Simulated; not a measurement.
Results of a calculation; reference values are marked as such.
All-electron atom: Yb XVI in [Kr] 4d10 4f9.

Code: a radial shooting solver on a logarithmic mesh with Libxc functionals. Model: scalar-relativistic Kohn-Sham, AM05, spin-polarised, spherical densities, point nucleus; open shells are filled with parallel spins first (spin-orbit coupling, left out, can overturn this in heavy ions).

Energy parts (eV):
part                      energy
total                 -380269.38
kinetic                414543.44
electron-nucleus      -917656.74
Hartree                130261.32
exchange-correlation    -7417.41

Orbitals (lengths in bohr, moments of r in powers of bohr):
orbital  occ.  eigenvalue (eV)      <r^2>       <r^4>
1s down     1        -61534.21  0.0005303   7.565e-07
1s up       1        -61534.19  0.0005303   7.565e-07
2s up       1        -10705.49   0.008217   0.0001163
2s down     1        -10705.35   0.008217   0.0001163
2p up       3        -9477.125   0.006718  0.00008928
2p down     3        -9477.031   0.006718  0.00008926
3s up       1        -2673.647    0.05376    0.004352
3s down     1        -2670.389    0.05368    0.004338
3p up       3        -2303.399    0.05425    0.004617
3p down     3        -2300.144    0.05415    0.004600
3d up       5        -1852.119    0.04512    0.003596
3d down     5        -1849.607    0.04501    0.003576
4s up       1        -788.5197     0.2626     0.09926
4s down     1        -782.6029     0.2629     0.09951
4p up       3        -665.1486     0.2944      0.1274
4p down     3        -659.3782     0.2949      0.1279
4d up       5        -502.5297     0.3345      0.1743
4d down     5        -496.8415     0.3355      0.1757
4f up       7        -320.0552     0.3986      0.2899
4f down     2        -314.2357     0.4037      0.2990

The highest occupied level is 4f down at -314.24 eV. For comparison, the ionisation energy in NIST's Atomic Spectra Database is 360 eV (theoretical). In exact Kohn-Sham theory the highest level is minus the ionisation energy, but local and semilocal functionals leave it too shallow, through self-interaction and a potential that decays too fast; potentials with the right tail come closer. Summed over all electrons, <r^2> = 10.18 bohr^2, which gives a Langevin (diamagnetic) susceptibility term of -8.06 x 10^-6 cm^3/mol.

The calculation behind this took 0.24 s of wall time on one thread (processor not recorded).
